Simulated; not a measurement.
The numbers below are computed, except where a source is named.
All-electron atom: the argon ion Ar2+ in [Ne] 3s2 3p3 4f1 (not the ground configuration). Code: a radial shooting solver on a logarithmic mesh with Libxc functionals. Model: scalar-relativistic Kohn-Sham, PBE, spin-polarised, spherical densities, point nucleus; open shells are filled with parallel spins first.

Normalised radial functions P(r) = r R(r), r in bohr:

```
   r/bohr * 2s down, o 3s up, + 3p down (the largest magnitude, 1.62, reaches the edge; | marks zero, & curves that meet)
 0.008508                             + o  *
  0.01126                             + o    *
   0.0149                             +  o    *
  0.01971                             +   o     *
  0.02587                             |+  o      *
  0.03423                             |+  o       *
  0.04529                             |+   o       *
  0.05992                             | + o       *
  0.07928                             |  &     *
   0.1041                             |o * +
   0.1377                        *  o |     +
   0.1822              *        o     |      +
   0.2411      *              o       |       +
   0.3164  *                  o       |     +
   0.4186    *                   o    |  +
   0.5539          *               +  | o
   0.7329                  * +        |         o
   0.9697               +         *   |               o
    1.273              +             *|               o
    1.684                 +           *           o
    2.228                      +      *     o
    2.948                          +  * o
    3.901                            +&
    5.121                             &
    6.775                             &
    8.965                             &
    11.86                             &
    15.69                             &
```

2s down: eigenvalue -338.94 eV, 1 radial node at r = 0.117 bohr, <r> = 0.413 bohr, 90 % of the charge inside 0.645 bohr. 3s up: eigenvalue -61.893 eV, 2 radial nodes at r = 0.113, 0.513 bohr, <r> = 1.29 bohr, 90 % of the charge inside 1.91 bohr. 3p down (empty): eigenvalue -41.611 eV, 1 radial node at r = 0.481 bohr, <r> = 1.41 bohr, 90 % of the charge inside 2.15 bohr.

Timing: the calculation behind this took 0.2 s (wall time) on one thread (processor not recorded).
